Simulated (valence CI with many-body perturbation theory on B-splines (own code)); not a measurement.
**Level structure of Es LIX**

Calculated by configuration interaction combined with many-body perturbation theory (CI+MBPT): five valence electrons over a frozen Dirac-Fock core [Kr], a basis of 7 s, 7 p, 8 d, 6 f, 4 g, 1 h functions for each j, with the one-electron correlation potential Σ1 (screened to all orders), the two-electron term Σ2, the three-electron term Σ3, Breit, model QED; selected single and double excitations, second order for the rest, scaled by the run's own slope (own B-spline code, finite nucleus).

No measured spectrum was set against this ion. As an estimate, large intervals hold to a few tenths of a per cent, small ones and those within an open d or f shell to about a per cent. Among the levels kept, up to 340 cm⁻¹ of a level comes from second order outside the variational space, and about a tenth of that is noise between levels of different J, which matters for small intervals. The list stops below the first excitations out of the core. Only levels of the ground parity were solved; by the run's estimate the other parity begins above the list, which can be wrong where configurations are misplaced.

Levels 1 to 27 of 27, with energies above the lowest level, (4d3/2^4 4d5/2) J=5/2. "Leading %" is the weight of the configuration and term that name the level; weights of strongly mixed levels are sums over their largest components and can fall short, so below about 35 % the name and the second component can differ from the true leading terms, or belong to a minority configuration. In the jj column 3d3/2^4 stands for four electrons in 3d with j = 3/2. Lifetimes count E1, E2, E3, M1 and M2 decay at the calculated energies, and are blank where another channel may lead or the interval is too uncertain; long ones can be off by a factor of two.

| No. | Configuration | Term | J | E (cm⁻¹) | Leading % | Lifetime | g | Second component | Leading jj |
| --- | --- | --- | --- | --- | --- | --- | --- | --- | --- |
| 1 | 4d⁵ | ²D | 5/2 | 0 | 28 |  | 1.228 | 22 % 4d⁵ ⁴P | 4d3/2^4 4d5/2 (99 %) |
| 2 | 4d⁵ | ⁶S | 5/2 | 611190 | 29 | 150 ns | 1.319 | 24 % 4d⁵ ⁴P | 4d3/2^3 4d5/2^2 (98 %) |
| 3 | 4d⁵ | ⁴G | 7/2 | 664480 | 29 | 341 ns | 1.170 | 26 % 4d⁵ ²F | 4d3/2^3 4d5/2^2 (100 %) |
| 4 | 4d⁵ | ⁴D | 3/2 | 673280 | 37 | 167 ns | 1.113 | 25 % 4d⁵ ⁴P | 4d3/2^3 4d5/2^2 (99 %) |
| 5 | 4d⁵ | ²H | 11/2 | 675310 | 47 |  | 1.090 | 28 % 4d⁵ ⁴G | 4d3/2^3 4d5/2^2 (100 %) |
| 6 | 4d⁵ | ²G | 9/2 | 699660 | 37 | 238 μs | 1.127 | 23 % 4d⁵ ⁴F | 4d3/2^3 4d5/2^2 (99 %) |
| 7 | 4d⁵ | ²D | 5/2 | 718250 | 41 | 12.2 μs | 1.119 | 22 % 4d⁵ ²F | 4d3/2^3 4d5/2^2 (99 %) |
| 8 | 4d⁵ | ²F | 7/2 | 736580 | 40 | 8.21 μs | 1.056 | 38 % 4d⁵ ²G | 4d3/2^3 4d5/2^2 (99 %) |
| 9 | 4d⁵ | ²S | 1/2 | 740650 | 37 | 60.1 μs | 1.703 | 32 % 4d⁵ ⁴P | 4d3/2^3 4d5/2^2 (98 %) |
| 10 | 4d⁵ | ²D | 3/2 | 826470 | 67 | 2.74 μs | 0.810 | 16 % 4d⁵ ⁴F | 4d3/2^3 4d5/2^2 (98 %) |
| 11 | 4d⁵ | ⁶S | 5/2 | 1268800 | 40 | 81.5 ns | 1.344 | 25 % 4d⁵ ⁴G | 4d3/2^2 4d5/2^3 (98 %) |
| 12 | 4d⁵ | ⁴D | 7/2 | 1313100 | 52 | 139 ns | 1.209 | 43 % 4d⁵ ⁴G | 4d3/2^2 4d5/2^3 (100 %) |
| 13 | 4d⁵ | ⁴G | 11/2 | 1319100 | 51 | 207 ns | 1.094 | 48 % 4d⁵ ²I | 4d3/2^2 4d5/2^3 (100 %) |
| 14 | 4d⁵ | ⁴G | 9/2 | 1326300 | 65 | 207 ns | 1.142 | 34 % 4d⁵ ²G | 4d3/2^2 4d5/2^3 (99 %) |
| 15 | 4d⁵ | ⁴D | 1/2 | 1346500 | 79 | 111 ns | 0.408 | 19 % 4d⁵ ²S | 4d3/2^2 4d5/2^3 (99 %) |
| 16 | 4d⁵ | ²I | 13/2 | 1347000 | 100 | 1.06 μs | 1.068 |  | 4d3/2^2 4d5/2^3 (100 %) |
| 17 | 4d⁵ | ⁴P | 3/2 | 1355800 | 54 | 88.4 ns | 1.157 | 36 % 4d⁵ ⁴F | 4d3/2^2 4d5/2^3 (99 %) |
| 18 | 4d⁵ | ²F | 5/2 | 1359200 | 42 | 152 ns | 1.019 | 34 % 4d⁵ ⁴D | 4d3/2^2 4d5/2^3 (99 %) |
| 19 | 4d⁵ | ²H | 9/2 | 1387900 | 52 | 142 ns | 1.102 | 47 % 4d⁵ ⁴F | 4d3/2^2 4d5/2^3 (100 %) |
| 20 | 4d⁵ | ²G | 7/2 | 1397800 | 61 | 433 ns | 0.983 | 36 % 4d⁵ ²F | 4d3/2^2 4d5/2^3 (100 %) |
| 21 | 4d⁵ | ²D | 3/2 | 1404700 | 81 | 333 ns | 0.866 | 18 % 4d⁵ ⁴D | 4d3/2^2 4d5/2^3 (98 %) |
| 22 | 4d⁵ | ⁴F | 5/2 | 1404900 | 66 | 127 ns | 1.052 | 26 % 4d⁵ ²D | 4d3/2^2 4d5/2^3 (99 %) |
| 23 | 4d⁵ | ⁴P | 1/2 | 1435300 | 51 | 187 ns | 1.735 | 45 % 4d⁵ ²P | 4d3/2^2 4d5/2^3 (96 %) |
| 24 | 4d⁵ | ²G | 7/2 | 1439300 | 49 | 270 ns | 1.027 | 31 % 4d⁵ ²F | 4d3/2^2 4d5/2^3 (99 %) |
| 25 | 4d⁵ | ²G | 9/2 | 1479700 | 81 | 500 ns | 1.102 | 9 % 4d⁵ ²H | 4d3/2^2 4d5/2^3 (99 %) |
| 26 | 4d⁵ | ²P | 3/2 | 1544600 | 74 | 481 ns | 1.178 | 23 % 4d⁵ ²D | 4d3/2^2 4d5/2^3 (99 %) |
| 27 | 4d⁵ | ²D | 5/2 | 1568700 | 83 | 319 ns | 1.175 | 9 % 4d⁵ ²F | 4d3/2^2 4d5/2^3 (98 %) |

The ionisation energy to 4d⁴ ³P0 of the next ion comes out as 3696.4 eV (NIST: 3694 ± 6 eV (theoretical)). All 27 levels together are meant to be complete up to 1676800 cm⁻¹.

Time and hardware: the run behind this needed 1.7 min on one thread of Arm Neoverse V1. The host was shared with other jobs, which can slow a run.
